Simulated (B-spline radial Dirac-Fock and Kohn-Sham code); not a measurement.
Form factor and incoherent scattering function of Hs¹⁰⁷⁺

System: hassium as Hs¹⁰⁷⁺ in the configuration 1s1 (predicted ground configuration).

Calculated with a radial atomic solver, using Dirac-Fock densities. f₀ is the Fourier transform of the spherical electron density, S the Waller-Hartree incoherent function, and s = sin θ/λ. The electron scattering factor follows from the Mott-Bethe formula f_e = 0.023934 Å⁻¹·(Z − f₀)/s².

```
s (Å⁻¹)     f₀      S   f_e (Å)
      0  1.000  0.000         –
   0.05  1.000  0.000  1024.375
    0.1  1.000  0.000   256.094
   0.15  1.000  0.000   113.819
    0.2  1.000  0.000    64.023
   0.25  1.000  0.000    40.975
    0.3  1.000  0.000    28.455
   0.35  1.000  0.000    20.906
    0.4  1.000  0.000    16.006
   0.45  1.000  0.000    12.647
    0.5  1.000  0.001    10.244
    0.6  1.000  0.001     7.114
    0.7  0.999  0.001     5.226
    0.8  0.999  0.001     4.001
    0.9  0.999  0.002     3.162
      1  0.999  0.002     2.561
    1.1  0.999  0.003     2.117
    1.2  0.998  0.003     1.778
    1.4  0.998  0.005     1.307
    1.6  0.997  0.006     1.000
    1.8  0.996  0.007     0.790
      2  0.995  0.009     0.640
    2.5  0.993  0.014     0.410
      3  0.990  0.020     0.285
    3.5  0.986  0.028     0.209
      4  0.982  0.036     0.160
      5  0.972  0.055     0.102
      6  0.960  0.078     0.071
```

f₀ starts at the number of electrons, 1. The sum of ⟨r²⟩ over the electrons is 0.0001565 bohr². For an ion f_e diverges as s goes to zero, because of the net charge.
